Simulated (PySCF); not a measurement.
Compound: C3H4GeO.
Cartesian coordinates in Å at the PBE0-D3(BJ)/def2-SVP level; atoms count from 1:
```
atom  x, y, z in Å
C1     2.4843   -0.4424    0.1639
C2     1.3956    0.0649   -0.0291
Ge3   -0.3473    0.7748   -0.2884
C4    -1.6812   -0.6351    0.2136
O5    -2.8372   -0.5297   -0.0891
H6     3.4519   -0.8820    0.3312
H7    -0.5438    1.9928    0.6266
H8    -0.5546    1.1637   -1.7570
H9    -1.3097   -1.5239    0.7945
```

The closed-shell ground state was solved at several levels (PySCF, density fitting, gas phase). Relativistic effects, spin–orbit coupling among them, are left out although an element past zinc is present.

| level | basis functions | HOMO (eV) | LUMO (eV) | gap (eV) | dipole (D) |
| --- | --- | --- | --- | --- | --- |
| LC-wPBE/def2-SVPD | 153 | -9.84 | 0.65 | 10.49 | 2.44 |
| OPBE/pcSseg-2 | 263 | -5.82 | -2.82 | 3.00 | 1.86 |
| LDA/pcSseg-2 | 263 | -6.00 | -3.19 | 2.81 | 1.94 |
| B3LYP/pcJ-1 (pcSseg-1 on Ge) | 189 | -6.93 | -1.91 | 5.02 | 2.21 |
| PBE0/cc-pVTZ | 219 | -7.12 | -1.65 | 5.47 | 2.11 |
| CAM-B3LYP/pcSseg-2 | 263 | -8.56 | -0.57 | 7.99 | 2.35 |
| PBE0/pcSseg-1 | 129 | -7.15 | -1.66 | 5.49 | 2.22 |
| PBE0/def2-SVPD | 153 | -7.24 | -1.82 | 5.42 | 2.27 |
| KT3/pcSseg-2 | 263 | -6.00 | -2.85 | 3.15 | 1.96 |
| B3LYP/def2-SVPD | 153 | -7.04 | -2.08 | 4.96 | 2.28 |
| PBE0/6-31G* | 96 | -6.93 | -1.33 | 5.60 | 2.12 |
| CAM-B3LYP/def2-SVPD | 153 | -8.60 | -0.61 | 7.99 | 2.42 |

Q: What might BP86/pcSseg-2 (263 basis functions) give for the same quantities?

A: HOMO -5.97 eV, LUMO -3.01 eV, gap 2.96 eV, dipole 1.93 D.

Q: Over all these levels, which gives the widest orbital gap and which the narrowest?

A: LC-wPBE/def2-SVPD (range-separated hybrid) has the widest, 10.49 eV, and LDA/pcSseg-2 (LDA) the narrowest, 2.81 eV. Functional and basis both differ between the two, so the spread mixes both effects.

Q: How much does the basis alone move the frontier levels among the 4 PBE0 rows?

A: The HOMO by 0.31 eV and the LUMO by 0.49 eV. By rising basis size (HOMO, LUMO in eV): 6-31G* -6.93, -1.33; pcSseg-1 -7.15, -1.66; def2-SVPD -7.24, -1.82; cc-pVTZ -7.12, -1.65.

Q: How far do the dipole and the HOMO energy spread over the levels?

A: The dipole runs from 1.86 to 2.44 D (mean 2.16 D) and the HOMO from -9.84 to -5.82 eV.

One conformer stands for the species.

Run times: 13 timed runs behind this (inputs of 9 atoms) needed 8.3 to 57 s of wall time each (median 41 s), on one thread of Arm Neoverse V1. For example: TDDFT PBE0/6-31G*, 8.3 s; PBE0/cc-pVTZ NMR shielding, 26 s; OPBE/pcSseg-2 NMR shielding, 40 s; TDDFT PBE0/def2-SVPD, 41 s; TDDFT LC-wPBE/def2-SVPD, 47 s; TDDFT B3LYP/def2-SVPD, 57 s. This isn't a like-for-like benchmark. The hosts were shared, so the times are rough.
